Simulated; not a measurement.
`[CH3][SnH]([OH])[CH]=O`. The species carries charge 0 and has multiplicity 1. Sn: def2 effective core potential.

```xyz
11

C     0.574   -0.563   -1.600
Sn    0.101   -0.343    0.461
O    -1.734   -1.050    0.665
C    -0.033    1.791    1.022
O     0.855    2.559    0.780
H     1.372    0.127   -1.873
H     0.889   -1.585   -1.804
H    -0.317   -0.336   -2.186
H     1.126   -1.206    1.533
H    -1.871   -1.543    1.476
H    -0.963    2.148    1.526
```

(1) List the harmonic frequencies (cm⁻¹, unscaled) at PBE0-D4/def2-TZVP. (An estimate is asked.)

(2) Is this a minimum?

(3) Give the ideal-gas thermochemistry at 298.15 K and 1 bar (rigid rotor, harmonic oscillator; point group C1, symmetry number 1).

(4) And at 400, 500, 600, 800 and 1000 K?

Answers

(1) Computed: 32, 62, 83, 113, 134, 174, 273, 501, 523, 546, 566, 611, 767, 780, 820, 838, 1225, 1357, 1450, 1451, 1783, 1904, 2821, 3072, 3171, 3174, 3906.

(2) Yes, all 27 modes are real.

(3) Zero-point energy 192.2 kJ/mol; H(298) − E = 218.4 kJ/mol; entropy 404.6 J/(mol·K), of which translation 173.7, rotation 115.3, vibration 115.6; G(298) − E = 97.8 kJ/mol. Modes under 100 cm⁻¹ are hindered rotations or soft bends, so the harmonic entropy is rough.

(4) 
```tsv
T (K)	H − E (kJ/mol)	S (J/mol/K)	G − E (kJ/mol)
400	232.3	444.4	54.5
500	247.5	478.4	8.3
600	264.1	508.5	-41.1
800	300.3	560.5	-148.1
1000	339.7	604.4	-264.7
```

Wall-clock times of runs on this molecule (11 atoms): PBE0-D4/def2-TZVP relaxation, 68 s; PBE0-D4/def2-TZVP vibrational analysis, 3.1 min. They ran on 4 threads of Arm Neoverse V1. The hosts were shared, and the program was a development build.
